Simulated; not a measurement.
All-electron atom: Og0.5+ in [Rn] 5f14 6d10 7s2 7p5.5 (fractional occupations, a model configuration).

All-electron calculation, scalar-relativistic Kohn-Sham, PBEsol, spin-unpolarised, spherical densities, finite nucleus; Fermi nuclear charge, rms radius 6.14 fm (estimated from 0.836 A^(1/3) + 0.57 fm). Program: a radial shooting solver on a logarithmic mesh with Libxc functionals.

Energy parts (eV):
part                       energy
total                 -1473360.86
kinetic                2055592.93
electron-nucleus      -4020549.27
Hartree                 511850.75
exchange-correlation    -20255.27

Orbitals (lengths in bohr, moments of r in powers of bohr; r(90%) holds 90 % of the orbital's charge):
| orbital | occ. | eigenvalue (eV) | r(90%) | <r^2> | <r> |
|---|---|---|---|---|---|
| 1s | 2 | -222626.0 | 0.0170 | 0.0001153 | 0.008804 |
| 2s | 2 | -46615.81 | 0.0591 | 0.001665 | 0.03708 |
| 2p | 6 | -33538.36 | 0.0640 | 0.001858 | 0.03876 |
| 3s | 2 | -12673.00 | 0.145 | 0.01098 | 0.09763 |
| 3p | 6 | -9211.249 | 0.164 | 0.01390 | 0.1092 |
| 3d | 10 | -7344.641 | 0.157 | 0.01203 | 0.1015 |
| 4s | 2 | -3735.779 | 0.298 | 0.04899 | 0.2082 |
| 4p | 6 | -2618.637 | 0.344 | 0.06466 | 0.2386 |
| 4d | 10 | -1910.679 | 0.363 | 0.07001 | 0.2469 |
| 4f | 14 | -1283.673 | 0.353 | 0.06241 | 0.2330 |
| 5s | 2 | -1037.014 | 0.571 | 0.1851 | 0.4068 |
| 5p | 6 | -659.4097 | 0.675 | 0.2563 | 0.4780 |
| 5d | 10 | -395.8065 | 0.768 | 0.3239 | 0.5352 |
| 5f | 14 | -159.0655 | 0.908 | 0.4303 | 0.6111 |
| 6s | 2 | -226.0631 | 1.12 | 0.7159 | 0.8024 |
| 6p | 6 | -116.2233 | 1.41 | 1.115 | 0.9998 |
| 6d | 10 | -40.2889 | 1.89 | 1.907 | 1.298 |
| 7s | 2 | -31.9136 | 2.54 | 3.557 | 1.785 |
| 7p | 5.5 | -10.8592 | 3.82 | 7.737 | 2.615 |

The highest occupied level is 7p at -10.859 eV. The density falls to 0.001 e/bohr^3 at r = 4.61 bohr. The electron density at the nucleus is 7.173e+07 e/bohr^3 (large components only). Summed over all electrons, <r^2> = 90.33 bohr^2, which gives a Langevin (diamagnetic) susceptibility term of -71.5 x 10^-6 cm^3/mol.

Timing: the run behind this took 0.25 s (wall time) on one thread (processor not recorded).
